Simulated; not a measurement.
Breaking the C3–H4 bond in CH4Cd (SMILES [CH3][CdH]) (multiplicity 1 held, fragments rigid). Energies count from the point at 1.090 Å.
Geometry at that point (charge 0, multiplicity 1):
```xyz
6

Cd    -0.28069    -0.15103    -0.04142
H     -1.74995    -0.94161    -0.25822
C      1.58135     0.85090     0.23335
H      2.03124     0.55928     1.18282
H      1.43289     1.93112     0.23533
H      2.27073     0.59541    -0.57191
```

R- and RO- levels are restricted; in cc, def2 and unpolarised 6-31G sets they are followed outwards from rest. U- levels take the lowest unrestricted solution at each point, which mixes spins at long bonds. Active spaces are followed from a long bond inwards. Levels need not reach the same state.

Frozen-core correlation.

Run with an electronic-structure code (Gaussian orbitals). Values without a source in brackets are computed. In def2 rows elements past Kr take small-core potentials, without spin–orbit coupling.

| level | energy at R = 3.489 Å (kJ/mol) |
|---|---|
| R-MP2/def2-SVP | 637.1 |
| U-MP2/def2-SVP | 463.5 |
| R-SCS-MP2/def2-SVP | … |
| R-CCSD/def2-SVP | 511.8 |
| U-CCSD/def2-SVP | 460.8 |
| U-CCSD(T)/def2-SVP | 463.7 |
| SC-NEVPT2 on CASSCF(2,2)/def2-SVP | 457.7 |
| FIC-NEVPT4(SD) on CASSCF(2,2)/def2-SVP | 459.3 |
| FIC-MRCISD+Q on CASSCF(2,2)/def2-SVP | 460.0 |

At this long bond R-CCSD, like R-MP2, ends too high, which is a failure of these methods on a closed-shell reference and not the bond's true energy.

What belongs in the gaps?


- R-SCS-MP2/def2-SVP, energy at R = 3.489 Å (kJ/mol): 607.9

Doubts at one or more of the structures used: a restricted determinant that unrestricted orbitals would lower (R-MP2/def2-SVP, R-SCS-MP2/def2-SVP, R-CCSD/def2-SVP); a spin-contaminated determinant (U-MP2/def2-SVP, U-CCSD/def2-SVP, U-CCSD(T)/def2-SVP); other coupled-cluster roots lie near (R-CCSD/def2-SVP); T1 above 0.05 (R-CCSD/def2-SVP).

The program is a code for electronic structure.
